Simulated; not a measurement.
Reactions of `[CH3][InH][CH]=CF`.

Isolated molecules relaxed with PBE0-D4/def2-TZVP; ΔE leaves out vibrations. CCSD(T)/CBS is the MP2 limit (def2-TZVPP, def2-QZVPP) plus CCSD(T) − MP2 in def2-TZVPP, frozen cores. This one scheme is used for every species, atoms too. Double bonds are as drawn, so ΔE can hold a change between cis and trans. No spin–orbit coupling; open shells (•) take unrestricted orbitals. Spin–orbit coupling would lower the free atoms: a little for C, F; strongly for In. Elements past krypton have def2 core potentials. For Br, In outer-core shells are correlated without core-valence functions, so the limit isn't a true one: a few kJ/mol of doubt a bond, and 10 to 20 or more in all where bonds break to atoms. Scalar relativity is left out up to krypton. Each species was taken in one conformer, which may not be the lowest.

Problem. Order these by ΔE at CCSD(T)/CBS, lowest first. (An estimate is asked.)
A. `[CH3][InH]/[CH]=C\F` + H₂S → `[CH3][InH][SH]` + `C=CF`
B. `[CH3][InH]/[CH]=C\F` + HCl → `F/C=C/Cl` + `[CH3][InH2]`
C. `[CH3][InH]/[CH]=C\F` → 3 C• + F• + 6 H• + In•
D. `[CH3][InH]/[CH]=C\F` + CH₃OH → `C[O][InH][CH3]` + `C=CF`
E. `[CH3][InH]/[CH]=C\F` + HBr → `[CH3][InH][Br]` + `C=CF`
F. `[CH3][InH]/[CH]=C\F` + HCl → `[CH3][InH][Cl]` + `C=CF`
G. `[CH3][InH]/[CH]=C\F` + `CCO` → `[CH3][InH][CH2]O` + `C/C=C\F`
H. `[CH3][InH]/[CH]=C\F` → `C=[C](F)[InH][CH3]`

Solution. E (-155.5 kJ/mol), F (-136.7 kJ/mol), A (-103.5 kJ/mol), D (-40.2 kJ/mol), H (+13.4 kJ/mol), G (+45.7 kJ/mol), B (+83.4 kJ/mol), C (+3917.8 kJ/mol).

Largest T1 diagnostic: 0.015, for `C[O][InH][CH3]`.

Wall-clock times of runs on species here (2 to 11 atoms): PBE0-D4/def2-TZVPP single point (16 runs), 0.2 to 4.2 s each; MP2/def2-QZVPP single point (12 runs), 5.5 to 27 s each; PBE0-D4/def2-TZVP relaxation (16 runs), 0.6 s to 2.5 min each; PBE0-D4/def2-TZVP vibrational analysis (14 runs), 1.5 s to 3.4 min each. They ran on 2 to 4 threads of various AMD EPYC and Arm Neoverse processors (where recorded). Some hosts were shared with other jobs. The program was a development build.
